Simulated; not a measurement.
A made-up structure of CH₅BSi₂, closed shell:

Si1  (0.588, 1.114, -1.188)
C2  (0.191, 0.213, -0.031)
B3  (1.159, 0.909, 0.727)
Si4  (-0.747, -0.905, 0.295)
H5  (0.052, 1.182, -2.690)
H6  (1.815, 1.155, 1.780)
H7  (-2.202, -0.361, 0.026)
H8  (-0.390, -2.087, -0.687)
H9  (-0.467, -1.220, 1.766)
(Å)

It is relaxed with PBE-D4/def2-SVP and then PBE0-D4/def2-TZVP. Atoms count as bonded within 1.22 times the sum of their covalent radii (H–H: 0.88 Å). The end point is not checked to be a true minimum.

Task: Does its bonding change? (A judgement: the text doesn't fix the answer.)

Result: Computed: No: no bond forms or breaks.

Where it ends: The first stage lowers the energy by 4.51 eV in 7 steps. It ends as CH₅BSi₂ ([SiH3][C]1[BH][SiH]1):
| atom | x (Å) | y (Å) | z (Å) |
| --- | --- | --- | --- |
| Si1 | 0.8281 | 1.3919 | -1.2529 |
| C2 | 0.2272 | 0.2620 | -0.0566 |
| B3 | 1.2722 | 1.0961 | 0.5655 |
| Si4 | -0.9090 | -1.1157 | 0.3907 |
| H5 | 0.3760 | 1.5103 | -2.6679 |
| H6 | 1.9177 | 1.3728 | 1.5198 |
| H7 | -2.3191 | -0.6910 | 0.1776 |
| H8 | -0.6418 | -2.2890 | -0.4845 |
| H9 | -0.7512 | -1.5374 | 1.8084 |

Labels in which every atom is bracketed show which atoms are joined, not bond orders.

For scale, one of the runs: PBE0-D4/def2-TZVP relaxation, 166 basis functions, launched by `dft run in.yaml --threads 2 --pin off --events-out ev --progress --plain --max-ram 4352MiB`. Hardware: 2 CPU threads of an Arm Neoverse V1, shared host. Wall time about 46 s.
